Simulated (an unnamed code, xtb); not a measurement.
**CH2BBrF+: where a starting geometry ends**

The starting geometry of this gas-phase singlet has its atoms placed at random.

```xyz
6

C     0.4897   -0.1064    1.7192
B     1.1696   -0.0931   -0.2714
Br    0.4211    1.4327   -0.9066
F    -0.5686   -0.8530   -0.4398
H     1.3595   -1.1666    0.8615
H    -0.8769    0.9993   -0.7908
```

Q: One run relaxed it with r2SCAN-D4/def2-SVP. What is a likely outcome?

A: It ends as a structure with Br3 bridging C1 and H6, given below by its coordinates. Contacts that open: B2–Br3 (1.81 → 2.83 Å). Contacts that close: C1–B2 (2.10 → 1.41 Å), C1–Br3 (3.04 → 1.87 Å), C1–H5 (1.62 → 1.09 Å), B2–F4 (1.90 → 1.26 Å).

The energy falls by 10.89 eV over 25 steps:

```tsv
step	E − E(last) (eV)
1	10.892
4	4.128
6	2.592
9	1.674
12	1.418
14	1.266
17	0.849
20	0.072
22	0.008
25	0.000
```

Final geometry (Å):

```xyz
6

C     0.7170   -0.1081    0.3709
B    -0.0669   -1.1893   -0.0964
Br    0.8803    1.4100   -0.7143
F    -0.7652   -2.1455   -0.5133
H     1.3352   -0.0865    1.2721
H    -0.1060    2.3324   -0.1469
```

From the same start GFN2-xTB reaches the same bonding as this run.

From so rough a start the end depends on the optimiser's path, so another program may land elsewhere. The end wasn't checked by frequencies. Run with the unnamed code, 2.4 min on 1 thread of AMD EPYC (Zen 3) (shared host).
